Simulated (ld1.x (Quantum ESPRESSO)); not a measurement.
Cf: excitation energies, all-electron against PAW

californium (Cf), PAW, made with ld1.x (Quantum ESPRESSO) 7.5 (revPBE, scalar-relativistic). Core [Xe] 4f14 5d10, reference 5f10 6s2 6p6 6d0 7s1.75 7p0.25. Waves: 6s (bound): rcut 1.65, rcutus 2.10 bohr; 7s (bound): rcut 1.65, rcutus 2.10 bohr; 6p (bound): rcut 2.20, rcutus 2.30 bohr; 7p (bound): rcut 2.20, rcutus 2.30 bohr; 6d (bound, empty): rcut 3.30, rcutus 3.80 bohr; 6d channel at 4.95 Ry: rcut 3.30, rcutus 3.80 bohr; 5f (bound): rcut 1.45, rcutus 1.55 bohr; 5f channel at 0.15 Ry: rcut 1.45, rcutus 1.55 bohr. Local part: all-electron potential smoothed inside 2.94 bohr (lloc = -1). Core correction: Bessel-smoothed model core inside 1.55 bohr. Augmentation charge: BESSEL, radius 1.10 bohr.

Energies are relative to the spin-unpolarised reference configuration 5f10 6s2 6p6 6d0 7s1.75 7p0.25; without spin polarisation the order of configurations can differ from experiment.

```json
{"valence configuration": "5f10 6s2 6p6 6d0 7s2 7p0", "charge": "0", "ΔE all-electron (eV)": "-0.768", "error AE − PS (meV)": "+0.8"}
{"valence configuration": "5f10 6s2 6p6 6d0 7s0 7p0", "charge": "+2", "ΔE all-electron (eV)": "17.907", "error AE − PS (meV)": "-9.8"}
{"valence configuration": "5f9 6s2 6p6 6d0 7s0 7p0", "charge": "+3", "ΔE all-electron (eV)": "43.335", "error AE − PS (meV)": "+63"}
{"valence configuration": "5f10 6s2 6p6 6d0 7s0 7p2", "charge": "0", "ΔE all-electron (eV)": "5.878", "error AE − PS (meV)": "-5.5"}
{"valence configuration": "5f10 6s1 6p6 6d0 7s2 7p0", "charge": "+1", "ΔE all-electron (eV)": "61.070", "error AE − PS (meV)": "-79"}
```

Q: What are ΔE and the potential's error for 5f10 6s2 6p6 6d0 7s1 7p1?

A: ΔE = 2.432 eV all-electron; the error (AE − PS) is -2.3 meV.

Q: What are ΔE and the potential's error for 5f10 6s2 6p6 6d0 7s1 7p0?

A: ΔE = 5.718 eV all-electron; the error (AE − PS) is -4.1 meV.

Levels in the configuration 5f10 6s2 6p6 6d0 7s2 7p0:

```tsv
level	all-electron (eV)	pseudo (eV)
5f	-4.039	-4.037
6s	-56.269	-56.270
6p	-24.116	-24.115
7s	-3.899	-3.899
```

Time and hardware: the calculation behind this needed 3.5 s of wall time on one thread (processor not recorded).
